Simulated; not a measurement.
Cm XLIV, 53 electrons, occupied as [Kr] 4d10 4f7.

All-electron calculation, Dirac Kohn-Sham, BLYP, spin-unpolarised, spherical densities, finite nucleus; open shells fill j = l - 1/2 first; Fermi nuclear charge, rms radius 5.8153 fm. Program: a radial shooting solver on a logarithmic mesh with Libxc functionals.

Energy parts (eV):
part                       energy
total                  -822789.28
kinetic                1037366.79
electron-nucleus      -2051696.37
Hartree                 203713.13
exchange-correlation    -12172.82

Orbitals (lengths in bohr, moments of r in powers of bohr; <r^-3> diverges for s and p1/2; r(90%) holds 90 % of the orbital's charge):
| orbital | occ. | eigenvalue (eV) | r(90%) | <r^-3> | small-component weight |
|---|---|---|---|---|---|
| 1s1/2 | 2 | -130146.5 | 0.0238 | - | 1.41e-01 |
| 2s1/2 | 2 | -26135.87 | 0.0840 | - | 3.35e-02 |
| 2p1/2 | 2 | -25333.99 | 0.0724 | - | 3.37e-02 |
| 2p3/2 | 4 | -20590.83 | 0.0867 | 41330 | 2.80e-02 |
| 3s1/2 | 2 | -7970.343 | 0.203 | - | 1.16e-02 |
| 3p1/2 | 2 | -7600.416 | 0.195 | - | 1.16e-02 |
| 3p3/2 | 4 | -6485.622 | 0.221 | 10560 | 9.95e-03 |
| 3d3/2 | 4 | -5900.998 | 0.197 | 1886 | 9.82e-03 |
| 3d5/2 | 6 | -5679.816 | 0.204 | 1415 | 9.42e-03 |
| 4s1/2 | 2 | -3237.341 | 0.412 | - | 4.63e-03 |
| 4p1/2 | 2 | -3067.723 | 0.411 | - | 4.55e-03 |
| 4p3/2 | 4 | -2740.590 | 0.455 | 3192 | 3.96e-03 |
| 4d3/2 | 4 | -2473.061 | 0.450 | 556.0 | 3.78e-03 |
| 4d5/2 | 6 | -2410.479 | 0.462 | 408.8 | 3.64e-03 |
| 4f5/2 | 6 | -2072.790 | 0.437 | 109.6 | 3.33e-03 |
| 4f7/2 | 1 | -2054.286 | 0.442 | 102.6 | 3.28e-03 |
| 5s1/2 | 0 | -1717.556 | 0.731 | - | 2.16e-03 |
| 5p1/2 | 0 | -1639.305 | 0.742 | - | 2.10e-03 |
| 5p3/2 | 0 | -1516.803 | 0.803 | 1229 | 1.89e-03 |

The highest occupied level is 4f7/2 at -2054.3 eV. For comparison, the ionisation energy in NIST's Atomic Spectra Database is 2060 eV (theoretical). In exact Kohn-Sham theory the highest level is minus the ionisation energy, but local and semilocal functionals leave it too shallow, through self-interaction and a potential that decays too fast; potentials with the right tail come closer. The electron density at the nucleus is 8.656e+06 e/bohr^3. Summed over all electrons, <r^2> = 3.033 bohr^2, which gives a Langevin (diamagnetic) susceptibility term of -2.4 x 10^-6 cm^3/mol. The density falls to 0.001 e/bohr^3 at r = 0.94 bohr.

Beside tabulated values, note that spin-unpolarised runs miss the spin-polarisation part of the exchange energy of open shells.

Cost: the calculation behind this took 0.16 s of wall time on one thread (processor not recorded).
